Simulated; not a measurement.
Reaction (redistribution): `C[O][Ga]([OH])[SH]` + `CC(C)[Si](Cl)(Cl)Cl` → `C[CH](C)[Ga]([OH])[SH]` + `CO[Si](Cl)(Cl)Cl`

Isolated molecules relaxed with PBE0-D4/def2-TZVP; ΔE leaves out vibrations. CCSD(T)/CBS is the MP2 limit (def2-TZVPP, def2-QZVPP) plus CCSD(T) − MP2 in def2-TZVPP, frozen cores. Functionals use def2-TZVPP. B3LYP here is the variant with VWN-RPA as its local correlation; programs differ in this. For Ga outer-core shells are correlated without core-valence functions, which leaves a few kJ/mol of doubt a bond. Scalar relativity is left out up to krypton. Each species was taken in one conformer, which may not be the lowest.

(1) Is it downhill or uphill in electronic energy at CCSD(T)/CBS, and by how much? (An estimate is asked.)

(2) What do these levels give: PBE-D4, ωB97M-V, PBE, r2SCAN, PBE0, B3LYP, HF/def2-TZVPP, MP2/def2-TZVPP, CCSD/def2-TZVPP, CCSD(T)/def2-TZVPP, SCS-MP2/def2-QZVPP, HF/CBS(def2)? (Estimate.)

Largest T1 diagnostic among the species: 0.014.

Answers

(1) Computed: Downhill: ΔE = -35.0 kJ/mol.

(2) The program gave: PBE-D4 -26.9, ωB97M-V -30.7, PBE -29.1, r2SCAN -31.1, PBE0 -30.5, B3LYP -35.5, HF/def2-TZVPP -35.2, MP2/def2-TZVPP -26.7, CCSD/def2-TZVPP -29.8, CCSD(T)/def2-TZVPP -27.9, SCS-MP2/def2-QZVPP -31.2, HF/CBS(def2) -35.9 kJ/mol.

The D4 term adds +3.5 kJ/mol with B3LYP and +2.1 kJ/mol with PBE0; it sums over pairs of atoms, weighted by their polarisabilities, and B3LYP, whose exchange is more repulsive, gets the larger term. In def2-TZVPP, CCSD(T) changes the Hartree–Fock value by +7.3 kJ/mol (the triples alone add +1.8 kJ/mol) and MP2 changes it by +8.6 kJ/mol.

Wall times of runs on species here (9 to 15 atoms): PBE-D4/def2-TZVPP single point (4 runs), 3.2 to 14 s each on 2 to 4 threads, plus one NVIDIA H100 GPU for 2 of the runs; PBE0-D4/def2-TZVP vibrational analysis (2 runs), 2.4 to 3.6 min each on 2 to 4 threads, plus one NVIDIA H100 GPU for one of the runs. They ran on AMD EPYC 7R13 or Arm Neoverse V1. The hosts and some GPUs were shared, and the program was a development build.
